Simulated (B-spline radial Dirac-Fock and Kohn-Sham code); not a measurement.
How the binding energies of Bk²²⁺ add up

System: the Bk²²⁺ ion, configuration 1s2 2s2 2p6 3s2 3p6 3d10 4s2 4p6 4d10 4f14 5s2 5p6 5d7; nuclear rms radius 5.8153 fm (A = 247).

Calculated with a B-spline atomic structure program, using multi-electron Dirac-Fock with separately optimised hole states, Breit and Lamb-shift corrections added in first order. The model has no electron correlation. Energies are counted from the vacuum level. Subshells whose hole state is unreliable or did not converge are left out.

All terms are in eV, carry their sign (relaxation lowers the binding energy) and add up to the binding energy; ⟨r⟩ is the mean radius of the orbital in the initial state.

```csv
subshell,−ε (Koopmans),relaxation,Breit,self-energy,vacuum polarisation,binding energy,⟨r⟩ (bohr)
K,133073.3,-98.75,-578.53,-424.91,115.02,132086.1,0.013
L1,25984.3,-54.81,-74.02,-72.13,19.00,25802.4,0.052
L2,25095.7,-61.04,-122.51,-8.31,2.72,24906.6,0.042
L3,20094.2,-53.84,-62.60,-6.72,-0.54,19970.5,0.053
M1,7141.2,-27.11,-15.12,-16.98,4.50,7086.5,0.136
M2,6736.3,-28.82,-25.31,-2.42,0.72,6680.4,0.127
M3,5556.0,-24.99,-12.14,-1.83,-0.17,5516.8,0.146
M5,4696.7,-27.59,-7.35,0.44,-0.18,4662.0,0.132
N1,2291.6,-8.85,-3.74,-4.64,1.24,2275.6,0.293
N2,2104.7,-9.07,-6.29,-0.58,0.19,2088.9,0.290
N3,1783.1,-7.31,-2.65,-0.43,-0.06,1772.6,0.326
N5,1428.7,-7.28,-1.18,0.16,-0.06,1420.3,0.332
N6,1039.5,-8.21,-0.30,0.28,-0.04,1031.2,0.315
N7,1023.7,-7.93,0.12,0.22,-0.04,1016.1,0.320
O1,897.7,-1.47,-1.04,-1.30,0.35,?,0.589
O2,816.3,-1.43,-1.66,-0.15,0.05,813.1,0.603
O3,727.8,-1.07,-0.68,-0.11,-0.02,725.9,0.666
"O4,5",596.5,-0.90,-0.33,0.06,-0.02,595.3,0.723
```

Question: Which binding energy belongs in the row of O1?

Answer: 894.2 eV, the sum of the terms in that row (to rounding).

For the deepest level, K (1s), the Breit terms make up -0.438 % of the binding energy, QED -0.235 % and orbital relaxation -0.075 %.

Going to the tabulated ground configuration of the next ion removes an electron from O4,5 (5d), computed at 595.3 eV. NIST lists 590 ± 4 eV as the ionisation energy of this species (theoretical), -5.28 eV from the computed value. Where a p, d or f shell is open in either ion the computed value averages over both j values and all terms, while the table refers to the lowest levels; that difference holds spin-orbit splitting (largest in heavy or highly charged ions), term energies where several electrons share open shells, and correlation, and it can reach 10 % or more.
